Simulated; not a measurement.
Reaction (redistribution): `[F][Sn]([SH])([Cl])[Cl]` + `BB(C)C` → `[F][SnH]([SH])[Cl]` + `BB(C)CCl`

Isolated molecules relaxed with PBE0-D4/def2-TZVP; ΔE leaves out vibrations. CCSD(T)/CBS is the MP2 limit (def2-TZVPP, def2-QZVPP) plus CCSD(T) − MP2 in def2-TZVPP, frozen cores. Functionals use def2-TZVPP. HSE06 is defined as in plane-wave codes. Elements past krypton have def2 core potentials. For Sn outer-core shells are correlated without core-valence functions, which leaves a few kJ/mol of doubt a bond. Each species was taken in one conformer, which may not be the lowest.

```csv
level,ΔE (kJ/mol),difference from CCSD(T)/CBS
BLYP-D4,141.1,-4.3
PBE0-D4,140.8,-4.6
HSE06-D4,141.1,-4.3
CAM-B3LYP-D4,141.0,-4.4
PBE,137.9,-7.5
r2SCAN,144.9,-0.5
r2SCANh,144.9,-0.5
HSE06,140.6,-4.8
MP2/def2-QZVPP,149.8,4.4
MP2/CBS(def2),151.3,5.9
CCSD(T)/CBS,145.4,0
```

Largest T1 diagnostic among the species: 0.013.

Leaving LDA and LC-ωPBE aside and taking each functional with its dispersion term where it has one, the values, not all of them listed here, spread over 10.3 kJ/mol, from revPBE-D4 to BHLYP-D4. LDA lies −10.7 kJ/mol from PBE without D4. From BLYP to BHLYP (50 % exact exchange), in def2-TZVPP and without D4, ΔE moves by +3.8 kJ/mol. In def2-TZVPP, CCSD(T) changes the Hartree–Fock value by −9.4 kJ/mol (the triples alone add −0.7 kJ/mol) and MP2 changes it by −3.4 kJ/mol.

CCSD(T)/CBS has its own doubt, a few kJ/mol and more with outer-core shells, so smaller differences from it don't rank the levels.

Wall-clock times of runs on species here (6 to 12 atoms): revPBE-D4/def2-TZVPP single point (4 runs), 1.1 to 2.6 s each; PBE0-D4/def2-TZVPP single point (4 runs), 1.8 to 3.6 s each; B3LYP-D4/def2-TZVPP single point (4 runs), 2.5 to 6 s each; PBE0-D4/def2-TZVP vibrational analysis (4 runs), 58 s to 3.1 min each. They ran on 2 to 4 threads of various AMD EPYC, Arm Neoverse and Intel Xeon processors. The hosts were shared, and the program was a development build.
